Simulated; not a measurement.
## Ligand exchange: SiH2(SiH3)Br + ZnH(NH2) → SiH2(NH2)(SiH3) + ZnHBr

Species: SiH2(SiH3)Br, singlet; ZnH(NH2), singlet; SiH2(NH2)(SiH3), singlet; ZnHBr `[ZnH][Br]`, singlet. The partners trade Br for NH2: Si–Br and Zn–NH2 bonds give way to Si–NH2 and Zn–Br.

Shapes, held fixed at every level: PBE0-D4/def2-TZVP. Flexible molecules stand in one conformer, not always the lowest. Programs: an electronic-structure code. Electronic energies: no zero-point or thermal term.

Estimate ΔE of this reaction.

wB97M-V/def2-TZVPP gives ΔE = -88.4 kJ/mol; the levels span -118.6 to -76.3. The median of the levels is -87.5. No measured value is set beside it here. Relativity is left out for Br, Zn unless named. Core time is wall time times threads, on shared x86 and Arm servers, and rough.

| level | kind | ΔE (kJ/mol) | core time (sum over the molecules) |
| --- | --- | --- | --- |
| HF/def2-TZVPP | Hartree–Fock | -118.6 | – |
| PBE-D4/def2-TZVPP | GGA | -76.3 | 27 s |
| r2SCAN-D4/def2-TZVPP | meta-GGA | -84.6 | 47 s |
| B3LYP-D4/def2-TZVPP | global hybrid | -87.5 | 53 s |
| PBE0-D4/def2-TZVPP | global hybrid | -86.8 | 37 s |
| wB97X-V/def2-TZVPP | range-separated hybrid | -88.0 | 73 s |
| wB97M-V/def2-TZVPP | range-separated hybrid | -88.4 | 1.7 min |

Run times: 30 timed runs behind this (inputs of 3 to 10 atoms) took 1.3 s to 2.9 min of wall time each (median 6 s), on 2 threads (processor not recorded), plus one NVIDIA H100 GPU for one of the runs. Some GPUs were shared with other jobs. The program was a development build.
